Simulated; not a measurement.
`CCC(C)C(=O)O` + `O[CH2][GaH2]` → `CO[CH2][GaH2]` + `CCCC(=O)O`  (substitution at a C–C bond)

Gas-phase electronic energies from the program, PBE0-D4/def2-TZVP geometries. CCSD(T)/CBS adds triple-zeta CCSD(T) − MP2 to the extrapolated MP2 energy (def2 sets, frozen cores). Functionals use def2-TZVPP. For Ga outer-core shells are correlated without core-valence functions, which leaves a few kJ/mol of doubt a bond. Scalar relativity is left out up to krypton. One conformer a species, not always the lowest.

```csv
species,PBE0 energy (Eh)
`CCC(C)C(=O)O`,-346.76876
`O[CH2][GaH2]`,-2040.81142
`CO[CH2][GaH2]`,-2080.07729
`CCCC(=O)O`,-307.48974
```

(1) Work out ΔE.

Largest T1 diagnostic among the species: 0.013.

Answers

(1) ΔE = (-2080.07729) + (-307.48974) − (-346.76876) − (-2040.81142) = 0.01315 Eh = +0.36 eV. CCSD(T)/CBS gives +0.43 eV.

In def2-TZVPP, CCSD(T) changes the Hartree–Fock value by +0.13 eV (the triples alone add +0.01 eV) and MP2 changes it by +0.18 eV. From PBE to PBE0 (25 % exact exchange), in def2-TZVPP and without D4, ΔE moves by +0.03 eV. The D4 term adds +0.05 eV with B3LYP and +0.03 eV with PBE0; it sums over pairs of atoms, weighted by their polarisabilities, and B3LYP, whose exchange is more repulsive, gets the larger term.

B3LYP here is the variant with VWN-RPA as its local correlation; programs differ in this.

Wall-clock times of runs on species here (8 to 17 atoms): PBE0-D4/def2-TZVPP single point (4 runs), 1.9 to 2.9 s each on 2 to 4 threads, plus one NVIDIA H100 GPU for 2 of the runs; PBE0-D4/def2-TZVP vibrational analysis (2 runs), 64 s to 2.3 min each on 2 to 4 threads. They ran on various AMD EPYC, Arm Neoverse and Intel Xeon processors. The hosts and some GPUs were shared with other jobs. The program was a development build.
